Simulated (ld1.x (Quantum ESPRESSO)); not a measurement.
# Configuration tests for einsteinium (TM)

ld1.x (Quantum ESPRESSO) 7.5 input, shortened:

```
&input
   title='Es', zed=99., rel=2, dft='PZ', iswitch=3,
   config='[Rn] 5f10 6d1 7s1 7p0', rel_dist='average'
 /
 &inputp
   pseudotype=2, tm=.true., lloc=-2, rcloc=1.60,
   nlcc=.true., rcore=1.45
 /
3
6S  1  0   2.00   0.00  2.30  2.30  0.0
6P  2  1   6.00   0.00  1.60  1.60  0.0
6D  3  2   1.00   0.00  2.15  2.15  0.0
 &test
   configts(1)='6s2 6p6 6d1 7s1 7p0'
 /
```

Open shells are filled in proportion to 2j + 1 (rel_dist='average').

Occupied shells without a wave of their own: 7s. They enter only through the test configuration that unscreens the potential, and ld1.x also counts them in the model core charge.

Energies are relative to the spin-unpolarised reference configuration 6s2 6p6 6d1 7s1 7p0; without spin polarisation the order of configurations can differ from experiment. Not all tests gave a result: 1 of 7 tests not solved or not reliable. Left out of the table: 6s2 6p6 6d1 7s0 7p1 (solver errors, printed error -927 eV).

ld1.x takes every shell without a wave as core, so the model core holds the 7s electrons as well and exchange and correlation see them twice. This cancels in the reference configuration, but the file is broken for other ones, and its errors say nothing about a proper core correction.

```json
{"valence configuration": "6s2 6p6 6d1 7s2 7p0", "charge": "0", "ΔE all-electron (eV)": "-7.742", "error AE − PS (meV)": "+956"}
{"valence configuration": "6s2 6p6 6d1 7s0 7p0", "charge": "+2", "ΔE all-electron (eV)": "13.727", "error AE − PS (meV)": "-1952"}
{"valence configuration": "6s2 6p6 6d0 7s0 7p0", "charge": "+3", "ΔE all-electron (eV)": "32.935", "error AE − PS (meV)": "-2977"}
{"valence configuration": "6s2 6p6 6d1 7s1.5 7p0", "charge": "+0.5", "ΔE all-electron (eV)": "-4.581", "error AE − PS (meV)": "+568"}
{"valence configuration": "6s1 6p6 6d1 7s2 7p0", "charge": "+1", "ΔE all-electron (eV)": "59.914", "error AE − PS (meV)": "+1479"}
{"valence configuration": "6s2 6p6 6d0 7s2 7p0", "charge": "+1", "ΔE all-electron (eV)": "-2.553", "error AE − PS (meV)": "+1371"}
```

Levels in the configuration 6s2 6p6 6d1 7s0 7p0:

```tsv
level	all-electron (eV)	pseudo (eV)
6s j=1/2	-76.538	-78.163
6p j=1/2	-53.550	-54.868
6p j=3/2	-38.941	-40.048
6d j=3/2	-15.437	-16.252
6d j=5/2	-14.522	-15.309
```

These tests converged, but a pseudo level misses the all-electron one widely, so the file describes the atom poorly there or has found another state: 6s2 6p6 6d1 7s0 7p0: empty 7p by 7.3 eV; 6s2 6p6 6d0 7s0 7p0: empty 7p by 11.4 eV (a node warning on the way).

A Bessel basis up to 400 Ry misses an occupied level by 0.06 Ry, so cutoffs and ghosts were not judged. The potential misses its own reference levels by up to 1.4 eV, so it is not fit for use.

Run time: the calculation behind this took 4.7 s of wall time on one thread (processor not recorded).
